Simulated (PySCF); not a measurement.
PySCF job for CH6BFGeO, SMILES CO[B](F)[GeH3], PBE/def2-TZVP. The structure is a stationary point at TPSSh-D3(BJ)/def2-SVP. The structure was generated by enumeration, and PubChem lists no compound with its InChIKey, so it may never have been made. The values are those of a single conformer.

```python
import numpy as np
from pyscf import gto, scf, dft, lo
from pyscf.data import radii
from pyscf.prop.polarizability import rks as pol

mol = gto.M(
    atom='''
    B     0.69581596    0.67451049   -0.00000000
    F     2.03111348    0.72942332   -0.00000000
    Ge   -0.23588750   -1.19518895    0.00000000
    H    -1.14625564   -1.37265973    1.23360799
    H    -1.14625565   -1.37265973   -1.23360800
    H     0.79240520   -2.33783848   -0.00000001
    O     0.06238189    1.86285538    0.00000000
    C    -1.34429776    2.03450159   -0.00000000
    H    -1.63158999    2.60541825    0.89511356
    H    -1.63158999    2.60541825   -0.89511356
    H    -1.88068361    1.07115279   -0.00000000
    ''',
    basis='def2-TZVP',
    charge=0,
    spin=0,
    symmetry=True,
    max_memory=1600,
    verbose=4,
)
mf = dft.RKS(mol, xc='pbe').density_fit(auxbasis='def2-universal-jkfit')
mf.grids.level = 3
mf.conv_tol = 1e-10
mf.max_cycle = 100
mf.kernel()
mf.analyze()

# [left out here: the lines that compute and print the populations, bond orders and multipoles]
```

Program output:

```
[...]
MO #155 (A" #52), energy= 2.85325939903131 occ= 0
MO #156 (A" #53), energy= 2.89024613456717 occ= 0
MO #157 (A" #54), energy= 2.94945595256313 occ= 0
MO #158 (A' #104), energy= 2.96777735374474 occ= 0
MO #159 (A' #105), energy= 3.05724428476265 occ= 0
MO #160 (A' #106), energy= 3.17816769769848 occ= 0
MO #161 (A' #107), energy= 3.19158473744045 occ= 0
MO #162 (A" #55), energy= 3.20788732219614 occ= 0
MO #163 (A" #56), energy= 3.30144043311771 occ= 0
MO #164 (A' #108), energy= 3.34748349779825 occ= 0
MO #165 (A" #57), energy= 3.38869430409629 occ= 0
MO #166 (A' #109), energy= 3.42162011791482 occ= 0
MO #167 (A" #58), energy= 3.47806061963825 occ= 0
MO #168 (A' #110), energy= 3.53828682799606 occ= 0
MO #169 (A' #111), energy= 3.61874676434203 occ= 0
MO #170 (A' #112), energy= 3.75592911901293 occ= 0
MO #171 (A' #113), energy= 3.85611571060431 occ= 0
MO #172 (A" #59), energy= 4.06903408126607 occ= 0
MO #173 (A' #114), energy= 4.15124794467903 occ= 0
MO #174 (A' #115), energy= 4.18325752442781 occ= 0
MO #175 (A' #116), energy= 4.23605477080944 occ= 0
MO #176 (A" #60), energy= 4.23817073190979 occ= 0
MO #177 (A' #117), energy= 4.285999492723 occ= 0
MO #178 (A' #118), energy= 4.44873812862573 occ= 0
MO #179 (A' #119), energy= 4.61210049565008 occ= 0
MO #180 (A" #61), energy= 5.14124421978619 occ= 0
MO #181 (A' #120), energy= 5.17990678649479 occ= 0
MO #182 (A" #62), energy= 5.47511630618882 occ= 0
MO #183 (A' #121), energy= 5.52466261258591 occ= 0
MO #184 (A' #122), energy= 5.66095316448147 occ= 0
MO #185 (A" #63), energy= 5.69118931637758 occ= 0
MO #186 (A' #123), energy= 5.94343902135675 occ= 0
MO #187 (A' #124), energy= 6.02922986577677 occ= 0
MO #188 (A" #64), energy= 6.41252879812786 occ= 0
MO #189 (A' #125), energy= 6.51904385838105 occ= 0
MO #190 (A" #65), energy= 6.67483871547084 occ= 0
MO #191 (A' #126), energy= 6.73550233730148 occ= 0
MO #192 (A" #66), energy= 6.76465940772549 occ= 0
MO #193 (A' #127), energy= 6.84001682169891 occ= 0
MO #194 (A" #67), energy= 6.86048534367858 occ= 0
MO #195 (A' #128), energy= 6.87577544751456 occ= 0
MO #196 (A" #68), energy= 6.97133114271495 occ= 0
MO #197 (A' #129), energy= 6.99544790096822 occ= 0
MO #198 (A' #130), energy= 7.13235062860534 occ= 0
MO #199 (A' #131), energy= 7.25837117328219 occ= 0
MO #200 (A" #69), energy= 8.20388115604002 occ= 0
MO #201 (A' #132), energy= 8.28809860393161 occ= 0
MO #202 (A" #70), energy= 8.59479665285397 occ= 0
MO #203 (A' #133), energy= 8.71360634587049 occ= 0
MO #204 (A' #134), energy= 8.75385417732971 occ= 0
MO #205 (A' #135), energy= 14.8542977560323 occ= 0
MO #206 (A' #136), energy= 22.0294833657299 occ= 0
MO #207 (A' #137), energy= 43.404898110362 occ= 0
MO #208 (A' #138), energy= 56.6780452999211 occ= 0
 ** Mulliken pop on meta-lowdin orthogonal AOs  **
 ** Mulliken pop  **
pop of  0 B 1s            1.99957
pop of  0 B 2s            0.77690
pop of  0 B 3s            0.00782
pop of  0 B 4s            0.00028
pop of  0 B 5s            0.00061
pop of  0 B 2px           0.57527
pop of  0 B 2py           0.77242
pop of  0 B 2pz           0.45708
pop of  0 B 3px           0.01630
pop of  0 B 3py           0.01496
pop of  0 B 3pz           0.00356
pop of  0 B 4px           0.00242
pop of  0 B 4py           0.00211
pop of  0 B 4pz           0.00036
pop of  0 B 3dxy          0.00446
pop of  0 B 3dyz          0.00141
pop of  0 B 3dz^2         0.00101
pop of  0 B 3dxz          0.00440
pop of  0 B 3dx2-y2       0.00211
pop of  0 B 4dxy          0.00109
pop of  0 B 4dyz          0.00047
pop of  0 B 4dz^2         0.00017
pop of  0 B 4dxz          0.00038
pop of  0 B 4dx2-y2       0.00134
pop of  0 B 4f-3          0.00027
pop of  0 B 4f-2          0.00003
pop of  0 B 4f-1          0.00055
pop of  0 B 4f+0          0.00051
pop of  0 B 4f+1          0.00062
pop of  0 B 4f+2          0.00006
pop of  0 B 4f+3          0.00055
pop of  1 F 1s            1.99995
pop of  1 F 2s            1.77575
pop of  1 F 3s            0.00300
pop of  1 F 4s            0.00080
pop of  1 F 5s            0.00003
pop of  1 F 2px           1.72642
pop of  1 F 2py           1.91825
pop of  1 F 2pz           1.82993
pop of  1 F 3px           0.00030
pop of  1 F 3py           0.00439
pop of  1 F 3pz           0.00104
pop of  1 F 4px           0.00031
pop of  1 F 4py           0.00011
pop of  1 F 4pz           0.00012
pop of  1 F 3dxy          0.00119
pop of  1 F 3dyz          0.00002
pop of  1 F 3dz^2         0.00115
pop of  1 F 3dxz          0.00146
pop of  1 F 3dx2-y2       0.00365
pop of  1 F 4dxy          0.00011
pop of  1 F 4dyz          0.00001
pop of  1 F 4dz^2         0.00020
pop of  1 F 4dxz          0.00014
pop of  1 F 4dx2-y2       0.00061
pop of  1 F 4f-3          0.00006
pop of  1 F 4f-2          0.00000
pop of  1 F 4f-1          0.00000
pop of  1 F 4f+0          0.00002
pop of  1 F 4f+1          0.00009
pop of  1 F 4f+2          0.00004
pop of  1 F 4f+3          0.00019
pop of  2 Ge 1s           1.99998
pop of  2 Ge 2s           1.99965
pop of  2 Ge 3s           1.99892
pop of  2 Ge 4s           1.18433
pop of  2 Ge 5s           0.00303
pop of  2 Ge 6s           0.00114
pop of  2 Ge 2px          1.99995
pop of  2 Ge 2py          1.99995
pop of  2 Ge 2pz          1.99995
pop of  2 Ge 3px          1.99981
pop of  2 Ge 3py          1.99980
pop of  2 Ge 3pz          1.99982
pop of  2 Ge 4px          0.89257
pop of  2 Ge 4py          0.92462
pop of  2 Ge 4pz          0.87973
pop of  2 Ge 5px          0.00688
pop of  2 Ge 5py          0.00530
pop of  2 Ge 5pz          0.00643
pop of  2 Ge 6px          0.00016
pop of  2 Ge 6py          0.00014
pop of  2 Ge 6pz          0.00011
pop of  2 Ge 3dxy         1.99849
pop of  2 Ge 3dyz         1.99895
pop of  2 Ge 3dz^2        1.99866
pop of  2 Ge 3dxz         1.99837
pop of  2 Ge 3dx2-y2      1.99886
pop of  2 Ge 4dxy         0.00199
pop of  2 Ge 4dyz         0.00045
pop of  2 Ge 4dz^2        0.00182
pop of  2 Ge 4dxz         0.00297
pop of  2 Ge 4dx2-y2      0.00151
pop of  2 Ge 5dxy         0.00047
pop of  2 Ge 5dyz         0.00038
pop of  2 Ge 5dz^2        0.00050
pop of  2 Ge 5dxz         0.00072
pop of  2 Ge 5dx2-y2      0.00101
pop of  2 Ge 6dxy         0.00082
pop of  2 Ge 6dyz         0.00030
pop of  2 Ge 6dz^2        0.00041
pop of  2 Ge 6dxz         0.00036
pop of  2 Ge 6dx2-y2      0.00064
pop of  2 Ge 4f-3         0.00024
pop of  2 Ge 4f-2         0.00004
pop of  2 Ge 4f-1         0.00010
pop of  2 Ge 4f+0         0.00002
pop of  2 Ge 4f+1         0.00100
pop of  2 Ge 4f+2         0.00005
pop of  2 Ge 4f+3         0.00063
pop of  3 H 1s            1.03044
pop of  3 H 2s            0.00270
pop of  3 H 3s            0.00040
pop of  3 H 2px           0.00063
pop of  3 H 2py           0.00010
pop of  3 H 2pz           0.00113
pop of  4 H 1s            1.03044
pop of  4 H 2s            0.00270
pop of  4 H 3s            0.00040
pop of  4 H 2px           0.00063
pop of  4 H 2py           0.00010
pop of  4 H 2pz           0.00113
pop of  5 H 1s            1.02166
pop of  5 H 2s            0.00329
pop of  5 H 3s            0.00034
pop of  5 H 2px           0.00080
pop of  5 H 2py           0.00097
pop of  5 H 2pz           0.00004
pop of  6 O 1s            1.99993
pop of  6 O 2s            1.53779
pop of  6 O 3s            0.00312
pop of  6 O 4s            0.00086
pop of  6 O 5s            0.00004
pop of  6 O 2px           1.37220
pop of  6 O 2py           1.68960
pop of  6 O 2pz           1.68873
pop of  6 O 3px           0.00485
pop of  6 O 3py           0.00365
pop of  6 O 3pz           0.00214
pop of  6 O 4px           0.00011
pop of  6 O 4py           0.00038
pop of  6 O 4pz           0.00026
pop of  6 O 3dxy          0.00182
pop of  6 O 3dyz          0.00159
pop of  6 O 3dz^2         0.00217
pop of  6 O 3dxz          0.00036
pop of  6 O 3dx2-y2       0.00282
pop of  6 O 4dxy          0.00015
pop of  6 O 4dyz          0.00012
pop of  6 O 4dz^2         0.00028
pop of  6 O 4dxz          0.00004
pop of  6 O 4dx2-y2       0.00019
pop of  6 O 4f-3          0.00016
pop of  6 O 4f-2          0.00008
pop of  6 O 4f-1          0.00018
pop of  6 O 4f+0          0.00014
pop of  6 O 4f+1          0.00017
pop of  6 O 4f+2          0.00001
pop of  6 O 4f+3          0.00055
pop of  7 C 1s            1.99985
pop of  7 C 2s            1.02364
pop of  7 C 3s            0.00332
pop of  7 C 4s            0.00114
pop of  7 C 5s            0.00008
pop of  7 C 2px           0.77491
pop of  7 C 2py           1.14319
pop of  7 C 2pz           1.15722
pop of  7 C 3px           0.00677
pop of  7 C 3py           0.00333
pop of  7 C 3pz           0.00306
pop of  7 C 4px           0.00069
pop of  7 C 4py           0.00036
pop of  7 C 4pz           0.00028
pop of  7 C 3dxy          0.00206
pop of  7 C 3dyz          0.00108
pop of  7 C 3dz^2         0.00158
pop of  7 C 3dxz          0.00228
pop of  7 C 3dx2-y2       0.00194
pop of  7 C 4dxy          0.00028
pop of  7 C 4dyz          0.00012
pop of  7 C 4dz^2         0.00013
pop of  7 C 4dxz          0.00002
pop of  7 C 4dx2-y2       0.00011
pop of  7 C 4f-3          0.00007
pop of  7 C 4f-2          0.00009
pop of  7 C 4f-1          0.00110
pop of  7 C 4f+0          0.00001
pop of  7 C 4f+1          0.00025
pop of  7 C 4f+2          0.00000
pop of  7 C 4f+3          0.00063
pop of  8 H 1s            0.86157
pop of  8 H 2s            0.00486
pop of  8 H 3s            0.00282
pop of  8 H 2px           0.00016
pop of  8 H 2py           0.00026
pop of  8 H 2pz           0.00051
pop of  9 H 1s            0.86157
pop of  9 H 2s            0.00486
pop of  9 H 3s            0.00282
pop of  9 H 2px           0.00016
pop of  9 H 2py           0.00026
pop of  9 H 2pz           0.00051
pop of  10 H 1s           0.87957
pop of  10 H 2s           0.00417
pop of  10 H 3s           0.00247
pop of  10 H 2px          0.00039
pop of  10 H 2py          0.00056
pop of  10 H 2pz          0.00008
 [note: PySCF takes these on meta-Lowdin orbitals]
 ** Mulliken atomic charges  **
charge of    0B =      0.35092
charge of    1F =     -0.26934
charge of    2Ge =      0.08800
charge of    3H =     -0.03539
charge of    4H =     -0.03539
charge of    5H =     -0.02710
charge of    6O =     -0.31450
charge of    7C =     -0.12961
charge of    8H =      0.12983
charge of    9H =      0.12983
charge of   10H =      0.11275
Dipole moment(X, Y, Z, Debye): -2.15024,  0.68842, -0.00000
Mulliken charges [ 0.2717 -0.1851 -0.1207  0.0016  0.0016  0.0031 -0.1678 -0.1925  0.1354
  0.1354  0.1175] spin [0. 0. 0. 0. 0. 0. 0. 0. 0. 0. 0.]
lowdin charges [-1.0258  0.3415  0.3708 -0.0385 -0.0385 -0.0365  0.38   -0.306   0.118
  0.118   0.1169] spin [0. 0. 0. 0. 0. 0. 0. 0. 0. 0. 0.]
meta_lowdin charges [ 0.3509 -0.2693  0.088  -0.0354 -0.0354 -0.0271 -0.3145 -0.1296  0.1298
  0.1298  0.1128] spin [0. 0. 0. 0. 0. 0. 0. 0. 0. 0. 0.]
IAO charges [ 0.3816 -0.2935  0.1757 -0.0614 -0.0614 -0.0501 -0.3378 -0.2101  0.1601
  0.1601  0.1369] spin [0. 0. 0. 0. 0. 0. 0. 0. 0. 0. 0.]
bond order B1-F2: Mayer 1.219, Wiberg (Lowdin) 2.088
bond order B1-Ge3: Mayer 0.920, Wiberg (Lowdin) 1.144
bond order Ge3-H4: Mayer 0.931, Wiberg (Lowdin) 0.930
bond order Ge3-H5: Mayer 0.931, Wiberg (Lowdin) 0.930
bond order Ge3-H6: Mayer 0.940, Wiberg (Lowdin) 0.933
bond order B1-O7: Mayer 1.364, Wiberg (Lowdin) 1.952
bond order F2-O7: Mayer 0.016, Wiberg (Lowdin) 0.105
bond order Ge3-O7: Mayer 0.006, Wiberg (Lowdin) 0.100
bond order B1-C8: Mayer 0.052, Wiberg (Lowdin) 0.273
bond order O7-C8: Mayer 0.931, Wiberg (Lowdin) 1.392
bond order C8-H9: Mayer 0.964, Wiberg (Lowdin) 0.933
bond order C8-H10: Mayer 0.964, Wiberg (Lowdin) 0.933
bond order C8-H11: Mayer 0.954, Wiberg (Lowdin) 0.906
dipole / D [-2.1502  0.6884 -0.    ] traceless quadrupole (Buckingham) / D A [[-1.6781 -7.0877  0.    ]
 [-7.0877 -0.1397  0.    ]
 [ 0.      0.      1.8178]]
ESP charges [ 0.5397 -0.2767 -0.0434 -0.0291 -0.0291 -0.015  -0.2808 -0.2718  0.1505
  0.1505  0.1051]
Isotropic polarizability 64.6776119364
Polarizability anisotropy 17.3684689785
```

The run converged.

Cost: roughly 2.4 core-minutes.
